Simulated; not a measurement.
Results of a calculation; reference values are marked as such.
Bh5+, 102 electrons, occupied as [Hg] 5f14 6p5 6d2 7s1 (not the ground configuration).

Code: a radial shooting solver on a logarithmic mesh with Libxc functionals. Model: Dirac Kohn-Sham, PBE, spin-unpolarised, spherical densities, finite nucleus; open shells are shared between the two j in proportion to 2j + 1; Fermi nuclear charge, rms radius 5.97 fm (estimated from 0.836 A^(1/3) + 0.57 fm).

Energy parts (eV):
| part | energy |
|---|---|
| total | -1137045.85 |
| kinetic | 1547090.45 |
| electron-nucleus | -3072444.88 |
| Hartree | 405683.81 |
| exchange-correlation | -17375.22 |

Orbitals (lengths in bohr, moments of r in powers of bohr; <r^-3> diverges for s and p1/2):
orbital     occ.  eigenvalue (eV)       <r^4>   <1/r>  <r^-3>      <r>
1s1/2          2        -169309.9   8.338e-08   166.1       -  0.01070
2s1/2          2        -33695.63  0.00001033   43.79       -  0.04394
2p1/2          2        -32755.58   5.528e-06   44.12       -  0.03454
2p3/2          4        -24365.01  0.00001446   27.22   62090  0.04705
3s1/2          2        -8948.798   0.0003693   15.53       -   0.1157
3p1/2          2        -8496.706   0.0003014   15.52       -   0.1074
3p3/2          4        -6489.512   0.0006033   11.02   16500   0.1297
3d3/2          4        -5780.553   0.0003668   10.92    2980   0.1108
3d5/2          6        -5418.224   0.0004401   10.19    2063   0.1171
4s1/2          2        -2526.757    0.007020   6.637       -   0.2487
4p1/2          2        -2309.458    0.006841   6.548       -   0.2446
4p3/2          4        -1748.391     0.01249   5.015    4727   0.2859
4d3/2          4        -1408.513     0.01207   4.846   827.4   0.2780
4d5/2          6        -1313.632     0.01403   4.585   553.6   0.2894
4f5/2          6        -866.3391     0.01203   4.363   148.0   0.2695
4f7/2          8        -838.9897     0.01291   4.265   135.3   0.2749
5s1/2          2        -665.4034      0.1067   3.047       -   0.4973
5p1/2          2        -571.1932      0.1189   2.941       -   0.5079
5p3/2          4        -417.0169      0.2188   2.346    1290   0.5919
5d3/2          4        -279.5085      0.3075   2.135   199.7   0.6341
5d5/2          6        -257.1563      0.3627   2.027   130.6   0.6608
5f5/2          6         -99.2891       1.028   1.610   23.44   0.8107
5f7/2          8         -95.1303       1.139   1.568   20.95   0.8306
6s1/2          2        -157.3562       2.072   1.321       -    1.045
6p1/2    1.66667        -125.6778       2.864   1.210       -    1.125
6p3/2    3.33333         -96.1144       5.758  0.9705   236.2    1.342
6d3/2        0.8         -58.9680       14.71  0.7625   25.49    1.673
6d5/2        1.2         -56.1539       17.39  0.7263   16.46    1.747
7s1/2          1         -53.3714       42.31  0.5801       -    2.241

The highest occupied level is 7s1/2 at -53.371 eV. The density falls to 0.001 e/bohr^3 at r = 3.49 bohr. Summed over all electrons, <r^2> = 45.35 bohr^2, which gives a Langevin (diamagnetic) susceptibility term of -35.9 x 10^-6 cm^3/mol.

The calculation behind this took 0.2 s on one thread (processor not recorded).
